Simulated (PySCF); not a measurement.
**Electronic absorption of C2H8N2SSi3**

C₂H₈N₂SSi₃.
InChI=1S/C2H8N2SSi3/c3-1-6-7-2-5-8(7)4/h7-8H,2,4,6H2/t7-,8-/m0/s1

Level of theory: TDDFT wB97X-D/def2-SVPD, vertical, gas phase, core orbitals frozen in the response in PySCF 2.14.0, density-fitted response routines. Isolated species at its GFN2-xTB geometry (one conformer only). Torsions of this conformer, `[N:1]#[C:2][SiH2:3][Si@@H:4]1[CH2:5][S:6][Si@@H:7]1[NH2:8]`: C2–Si3–Si4–C5 156°, H–N8–Si7–S6 39°, H–N8–Si7–S6 179°.

Problem. Predict the UV-vis stick spectrum at this level.

Solution. 

```tsv
state	E (eV)	ν̃ (cm⁻¹)	f	|μ| (D)	main configurations (H = HOMO, L = LUMO)
S1	4.75	38300	0.0030	0.41	H→L (86%)
S2	5.27	42540	0.051	1.59	H-1→L (85%)
S3	5.44	43890	0.0051	0.50	H→L+1 (68%), H→L+3 (14%)
S4	5.62	45340	0.010	0.69	H-2→L (63%), H-1→L+1 (20%)
S5	5.81	46900	0.018	0.90	H-1→L+1 (51%), H-2→L (21%), H-1→L+3 (11%)
S6	6.00	48410	0.016	0.84	H→L+2 (55%), H→L+3 (12%)
S7	6.16	49670	0.0043	0.43	H-2→L+1 (30%), H-1→L+2 (18%), H-1→L+3 (17%)
S8	6.48	52250	0.034	1.17	H-2→L+1 (48%), H-1→L+2 (20%)
```

Triplets (Tamm–Dancoff): T1 4.48 eV, H→L (80%); T2 4.73 eV, H-1→L (81%); T3 5.21 eV, H→L+1 (40%), H-2→L (18%), H-1→L+1 (13%).

The lowest singlet lies at 4.75 eV (261 nm, ultraviolet) and is very weak; its leading configuration is HOMO→LUMO (86%). The strongest level in the table is S2 at 5.27 eV (235 nm, f = 0.051). Löwdin shares by element: HOMO sulfur 71%, carbon 11% or more, silicon 7% or more; LUMO silicon 59%, sulfur 12% (atoms not listed hold the other 29%). The oscillator strengths of these states sum to 0.141; summed over the whole spectrum of an exact calculation they would give the number of electrons, 92 (Thomas–Reiche–Kuhn). Orbital energies (eV): HOMO-3 -10.93, HOMO-2 -9.70, HOMO-1 -9.31, HOMO -8.82, LUMO 0.17, LUMO+1 0.74, LUMO+2 1.19. Of the 8 states listed, 5 reach f = 0.01 and none stays under 0.0005. The window holds the lowest 8 singlets.

The run took 88 s on Intel Xeon at 2.70 GHz, one thread, no GPU (shared host), and the process peaked at 1.1 GiB of memory.
